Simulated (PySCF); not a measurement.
## Unknown compound

An unknown has the formula C4H8N2O2Si2. Its calculated NMR data are:

¹H NMR (600 MHz, computed): δ 7.47 (m, 1H), 7.03 (m, 1H), 6.33 (m, 1H), 5.60 (s, 2H), 5.30 (s, 3H).

¹³C{¹H} NMR (computed): δ 182.8 (C), 172.1 (C), 137.4 (CH2), 127.3 (CH).

PySCF 2.14.0 with density-fitted response routines calculation with structure optimised with GFN2-xTB and NMR shieldings at PBE0/pcSseg-1/GIAO; one computed conformer, no solvent model, relativity neglected, equivalent nuclei averaged.

Scale: ¹H (σ = 31.72 ppm) and ¹³C (σ = 186.93 ppm) against TMS (reference shieldings calculated alike).

Task: What is the structure?

Result: 
- Rings plus π bonds: 4 (1 ring in the answer).
- 4 carbon signals for 4 carbons: no two carbons are equivalent.
- Carbon types of the structure: 2 × C, 1 × CH, 1 × CH2, leaving 5 H on heteroatoms.
- δC 182.8: substituted aromatic carbon next to the ring oxygen.
- δC 172.1: substituted aromatic carbon next to a ring nitrogen.
- δC 137.4: terminal =CH2 carbon; the olefinic region.
- δC 127.3: alkene CH; an sp2 carbon of a C=C bond.
- δH 7.47, 6.33: hydrogen on a terminal =CH2 carbon; olefinic region.
- δH 7.03: hydrogen on an alkene CH; a vinylic proton, deshielded by the sp2 carbon and the C=C anisotropy.
- δH 5.30: hydrogen on a silicon bonded to O.

These data were computed for `C(=C)C1=NC([SiH2]O[SiH3])=NO1`.

This is the structure that produced the data.

Shifts are as computed. Against solution values, carbons near 30 ppm lie about +3 ppm off and those near 130 ppm about +5 ppm. Of 1309 compounds with measured shifts, 239 miss one by over three times the rms of a fit or turn the order of signals round; such compounds aren't used in these exercises. Multiplicities follow the n + 1 count of equivalent neighbours, as no J values were calculated; m marks all less simple cases, F and P coupling included.

Run time: the PBE0/pcSseg-1 NMR shielding run behind this (18 atoms in its input) took 94 s of wall time on one thread of Arm Neoverse N1, with a peak memory of 1 GiB. The host was shared, so the time is rough.
